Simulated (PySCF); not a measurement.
trans-dichloroethylene (C₂H₂Cl₂), SMILES Cl/C=C/Cl. Atoms are numbered in the order given.

```xyz
6

Cl    -0.0505     2.1576     0.0000
C      0.4457     0.4977     0.0000
C     -0.4457    -0.4977     0.0000
Cl     0.0505    -2.1576     0.0000
H      1.5256     0.3421     0.0000
H     -1.5256    -0.3421     0.0000
```
Charge 0, spin multiplicity 1.

Coordinates come from a TPSSh-D3(BJ)/def2-SVP optimisation.

Two levels are set side by side: PBE/pcJ-1 (PySCF) and PBE0/pcJ-1 (PySCF). One-bond couplings, all four terms, same geometry. Isotopes: 13C, 1H, 35Cl. Differences are taken from unrounded values.

```tsv
quantity	PBE0	PBE	PBE minus PBE0
¹J(C2,C3) (Hz)	103.2	93.0	-10.1
¹J(C2,H5) (Hz)	201.0	193.3	-7.7
¹J(C3,H6) (Hz)	201.0	193.3	-7.7
```

Rough cost on one machine, each run with all the roots and properties that it gave: PBE0 against PBE about 2 times.
